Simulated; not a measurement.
Values are calculated unless marked as measured or tabulated.
All-electron atom: Bh11+ in [Rn] 5f10 (the NIST ground configuration). Code: a radial shooting solver on a logarithmic mesh with Libxc functionals. Model: non-relativistic Kohn-Sham, LDA (Slater exchange, Perdew-Zunger correlation), spin-polarised, spherical densities, point nucleus; open shells are filled with parallel spins first (spin-orbit coupling, left out, can overturn this in heavy ions); relativity is left out, which matters for an element this heavy.

Local quantities along the radius. ELF = 1/(1 + alpha^2) is the electron localisation function; alpha = (tau - tau_W)/tau_unif compares the Pauli kinetic energy density with that of the uniform gas (summed over spins).

```
   r/bohr * ELF (the largest magnitude, 0.999, reaches the edge; | marks zero)
0.0005426 |                                                      *
0.0007237 |                                                      *
0.0009576 |                                                      *
 0.001277 |                                                      *
 0.001703 |                                                      *
 0.002254 |                                                      *
 0.003006 |                                                      *
 0.004009 |                                                      *
 0.005348 |                                                      *
 0.007075 |                                                     *
 0.009437 |                                                 *
  0.01259 |                                      *
  0.01665 |                      *
  0.02221 |                  *
  0.02963 |                             *
  0.03951 |                                      *
  0.05228 |                               *
  0.06973 |                     *
    0.093 |                             *
   0.1231 |                                  *
   0.1641 |                    *
   0.2189 |                             *
    0.292 |                                     *
   0.3863 |               *
   0.5152 |                              *
   0.6872 |                                   *
   0.9093 |                    *
    1.213 |                              *
    1.617 |                                    *
    2.157 |           *
    2.854 *
```

On this mesh the ELF has minima near r = 0.019, 0.070, 0.16, 0.39, 0.91 bohr, which separate the shells, and maxima near 0.040 (0.70), 0.11 (0.65), 0.29 (0.70), 0.60 (0.70), 1.4 (0.69).

Self-consistent cycle (total energy in hartree, residual of the potential): 1: -36603.13117, 4e+01; 2: -36665.42629, 2e+01; 3: -36689.48578, 1e+00; 4: -36689.67504, 1e+00; 5: -36689.72912, 1e-01; 6: -36689.73033, 3e-02; 7: -36689.73039, 7e-04; 8: -36689.73039, 4e-04; 9: -36689.73039, 2e-04; 10: -36689.73039, 6e-05; 11: -36689.73039, 3e-06; 12: -36689.73039, 2e-07; 13: -36689.73039, 3e-09.

Time and hardware: the run behind this took 0.23 s (wall time) on one thread of Arm Neoverse V2. The host was shared with other jobs, which can slow a run.
